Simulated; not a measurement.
The numbers below are computed, except where a source is named.
Charge is removed step by step from the 6p level of neutral astatine, starting from [Hg] 6p5. Code: a radial shooting solver on a logarithmic mesh with Libxc functionals. Model: scalar-relativistic Kohn-Sham, PBE, spin-unpolarised, spherical densities, finite nucleus; Fermi nuclear charge, rms radius 5.5391 fm.

removed (e)  E - E(0) (eV)  eigenvalue (eV)  E minus straight line (eV)
0                    0.000           -6.669                       0.000
0.1                  0.703           -7.405                      -0.345
0.2                  1.481           -8.152                      -0.617
0.3                  2.333           -8.909                      -0.813
0.4                  3.262           -9.677                      -0.933
0.5                  4.268          -10.453                      -0.975
0.6                  5.352          -11.239                      -0.940
0.7                  6.515          -12.034                      -0.826
0.8                  7.758          -12.838                      -0.632
0.9                  9.082          -13.650                      -0.357
1                   10.487          -14.470                       0.000

Removing the whole electron costs 10.487 eV by Delta-SCF, against 6.669 eV from minus the eigenvalue at the starting occupation. Slater's transition state (half an electron removed) gives 10.453 eV. Integrating minus the eigenvalue over the occupation (Janak's theorem) gives 10.492 eV. In this scalar-relativistic scheme the density is built from large components alone, so the theorem holds only approximately. The mean slope of the eigenvalue, de/dn, is 7.80 eV per electron. Ionisation energy of At in the NIST Atomic Spectra Database: 9.318 eV (measured).

Beside tabulated values, note that spin-unpolarised runs miss the spin-polarisation part of the exchange energy of open shells, and scalar-relativistic runs lack spin-orbit coupling.

Timing: 11 timed runs behind this needed 0.17 to 0.18 s of wall time each (median 0.17 s), on one thread (processor not recorded).
